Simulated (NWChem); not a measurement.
# C2H4N2Si; SMILES C(=N/[SiH3])/C#N

Results from NWChem. Coordinates come from a PBE0/def2-SVP optimisation. Level: PBE0/def2-SVP with SMD (1 M gas to 1 M solution), gas-phase geometry. Reactions with the solvent are ignored.

**Question.** Estimate the computed values for solvent toluene. Quantities: solvation free energy (kcal/mol); cavity-dispersion-structure term (kcal/mol); dipole in solution (D).

**Answer.** 
```yaml
solvation free energy (kcal/mol): -2.3
cavity-dispersion-structure term (kcal/mol): 0.7
dipole in solution (D): 2.03
```
